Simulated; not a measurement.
Reactions of CH₆F₂O₂Si₂ (`O[SiH](F)C[SiH](O)F`).

Isolated molecules relaxed with PBE0-D4/def2-TZVP; ΔE leaves out vibrations. CCSD(T)/CBS is the MP2 limit (def2-TZVPP, def2-QZVPP) plus CCSD(T) − MP2 in def2-TZVPP, frozen cores. This one scheme is used for every species, atoms too. DFT in def2-TZVPP. No spin–orbit coupling; open shells (•) take unrestricted orbitals. Spin–orbit coupling would lower the free atoms: a little for C, F, O, Si. Bonds to Ge are less sure, by a few kJ/mol each and by 10 to 20 or more in all where they break to atoms, as the def2 sets lack core-valence functions. Scalar relativity is left out up to krypton. One conformer a species, not always the lowest.

| reaction | CCSD/CBS(def2) (kcal/mol) | r2SCAN-D4 (kcal/mol) | PBE0-D4 (kcal/mol) | MP2/CBS(def2) (kcal/mol) | CCSD(T)/CBS(def2) (kcal/mol) |
| --- | --- | --- | --- | --- | --- |
| `O[Si@H](F)C[Si@H](O)F` → `OC[SiH](O)F` + `F[SiH]` | 110.5 | 115.2 | 111.2 | 117.6 | 111.1 |
| `O[Si@H](F)C[Si@H](O)F` + HCl → `O[Si@H](Cl)C[Si@@H](O)F` + H–F | 12.3 | 12.5 | 10.5 | 10.3 | 11.8 |
| `O[Si@H](F)C[Si@H](O)F` + `O[SiH](O)O` → `O[SiH](O)O[SiH](O)F` + `C[SiH](O)F` | -27.6 | -26.4 | -24.6 | -26.6 | -26.7 |
| `O[Si@H](F)C[Si@H](O)F` + H₂ → `O[SiH2]C[SiH](O)F` + H–F | 33.0 | 35.4 | 31.8 | 34.1 | 33.2 |
| `O[Si@H](F)C[Si@H](O)F` + `NBS` → `O[SiH](F)NBS` + `C[SiH](O)F` | -10.1 | -9.0 | -8.0 | -9.7 | -9.6 |
| `O[Si@H](F)C[Si@H](O)F` + `BO` → `BO[SiH](O)F` + `C[SiH](O)F` | -20.2 | -18.4 | -16.5 | -19.1 | -19.1 |
| `O[Si@H](F)C[Si@H](O)F` + HCl → `O[SiH](F)CCl` + `O[SiH2]F` | 25.5 | 26.5 | 26.3 | 26.2 | 25.8 |
| `O[Si@H](F)C[Si@H](O)F` → C• + 2 F• + 6 H• + 2 O• + 2 Si• | 1240.6 | 1252.4 | 1236.7 | 1292.1 | 1258.1 |
| `O[Si@H](F)C[Si@H](O)F` → `[CH2]` (triplet) + `O[Si@H](F)[Si@H](O)F` | 128.6 | 125.8 | 128.7 | 136.1 | 131.4 |
| `O[Si@H](F)C[Si@H](O)F` + `[OH][GeH3]` → `O[SiH](F)[O][GeH3]` + `C[SiH](O)F` | -28.0 | -26.3 | -24.6 | -27.0 | -27.0 |

Largest T1 diagnostic: 0.015, for `F[SiH]`.

Wall times of runs on species here (2 to 13 atoms): PBE0-D4/def2-TZVPP single point (21 runs), 0.05 to 14 s each on 2 to 4 threads, plus one NVIDIA H100 GPU for 4 of the runs; CCSD(T)/def2-QZVPP single point (7 runs), 0.15 to 37 s each on 2 to 4 threads; MP2/def2-QZVPP single point (14 runs), 4.8 to 28 s each on 2 to 4 threads, plus one NVIDIA H100 GPU for 4 of the runs; PBE0-D4/def2-TZVP vibrational analysis (17 runs), 0.15 s to 3.2 min each on 2 to 4 threads. They ran on various AMD EPYC, Arm Neoverse and Intel Xeon processors (where recorded). Some hosts and some GPUs were shared with other jobs. The program was a development build.
